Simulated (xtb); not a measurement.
BrHg (SMILES [Br][Hg+]), charge +1, singlet, at a GFN2-xTB geometry (such geometries of metal compounds can be far from the true shape).

Here is a job for xtb.
```
$ xtb mol.xyz --gfn 2 --chrg 1 --alpb hexane --json

# file mol.xyz
2

Hg    -0.00000000    -0.00000000    -0.70933199
Br     0.00000000     0.00000000     1.62133027
```

Q: Estimate the total energy that GFN2-xTB with ALPB(hexane) run with xtb returns for this input.

A: -4.4298 Eh

Q: Give the HOMO-LUMO gap at the level GFN2-xTB with ALPB(hexane).

A: 2.00 eV

Q: Estimate the partial charges in atom order that GFN2-xTB with ALPB(hexane) returns for this input.

A: Hg1 0.65, Br2 0.35
